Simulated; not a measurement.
Consider the redistribution: `[CH3][Al]([CH3])[OH]` + `N=C(N)BO` → `[CH3][Al]([OH])[C](=N)N` + `CBO`.

Program: an electronic-structure code. Geometries: PBE0-D4/def2-TZVP. ΔE: electronic, gas phase. CCSD(T)/CBS is the MP2 limit (def2-TZVPP, def2-QZVPP) plus CCSD(T) − MP2 in def2-TZVPP, frozen cores. This one scheme is used for every species. Functionals use def2-TZVPP. Each species was taken in one conformer, which may not be the lowest.

`[CH3][Al]([CH3])[OH]`:

Cartesian coordinates in Å:
```
C -0.663 0.073 -1.727
Al -0.294 0.236 0.176
C 1.243 -0.577 1.067
O -1.425 1.140 1.077
H -0.657 -0.974 -2.048
H 0.104 0.582 -2.321
H -1.630 0.504 -1.993
H 0.987 -1.575 1.440
H 1.589 0.004 1.927
H 2.089 -0.704 0.385
H -1.341 1.289 2.017
```

`N=C(N)BO`:

Z-matrix (Å, degrees):
```
C
N 1 1.368
B 1 1.577 2 116.5
N 1 1.283 2 126.7 3 179.1
H 2 1.005 1 118.6 3 11.8
H 2 1.006 1 120.3 3 169.1
O 3 1.354 1 116.9 2 -5.5
H 3 1.195 1 121.3 2 175.1
H 4 1.024 1 111.8 2 1.9
H 7 0.960 3 113.8 1 -179.5
```

`[CH3][Al]([OH])[C](=N)N`:

Cartesian coordinates in Å:
```
C -0.337 0.220 -2.134
Al -0.614 -0.121 -0.240
O -2.070 -0.656 0.457
C 0.853 0.105 1.057
N 2.040 0.420 0.674
N 0.608 -0.056 2.386
H 0.399 -0.473 -2.555
H -1.256 0.116 -2.715
H 0.050 1.230 -2.303
H -2.884 -0.827 -0.013
H 2.081 0.539 -0.335
H -0.259 -0.454 2.695
H 1.388 -0.043 3.026
```

`CBO`:

```xyz
8

C     0.235   -0.727    0.655
B     0.049    0.504   -0.283
O    -0.995    0.532   -1.148
H    -0.532   -1.492    0.522
H     0.235   -0.407    1.703
H     1.219   -1.181    0.491
H     0.811    1.440   -0.262
H    -1.023    1.330   -1.680
```

```csv
level,ΔE (kcal/mol)
PBE0-D4,-1.2
ωB97X-V,-1.2
B2PLYP,-0.9
HF/def2-TZVPP,-0.4
MP2/def2-TZVPP,-0.7
SCS-MP2/def2-TZVPP,-0.5
CCSD(T)/def2-TZVPP,-0.5
HF/CBS(def2),-0.5
```

(1) What does CCSD(T)/CBS give? (An estimate is asked.)

Largest T1 diagnostic among the species: 0.014.

Answers

(1) The program gave: -0.7 kcal/mol. The listed levels differ from it by -0.5, -0.5, -0.2, 0.3, 0.0, 0.2, 0.2, 0.2 kcal/mol.

CCSD(T)/CBS has its own doubt, a few kJ/mol and more with outer-core shells, so smaller differences from it don't rank the levels.

Wall times of runs on species here (8 to 13 atoms): PBE0-D4/def2-TZVPP single point (4 runs), 1.2 to 6.5 s each on 2 to 4 threads; CCSD(T)/def2-QZVPP single point, 28 s on one NVIDIA H100 GPU, with 2 threads; PBE0-D4/def2-TZVP relaxation (4 runs), 9.5 s to 1.9 min each on 2 to 4 threads, plus one NVIDIA H100 GPU for one of the runs; PBE0-D4/def2-TZVP vibrational analysis (3 runs), 39 s to 4.7 min each on 2 to 4 threads. They ran on AMD EPYC 7R13 or Arm Neoverse V2 (where recorded). Some hosts and some GPUs were shared, so the times are rough. The program was a development build.
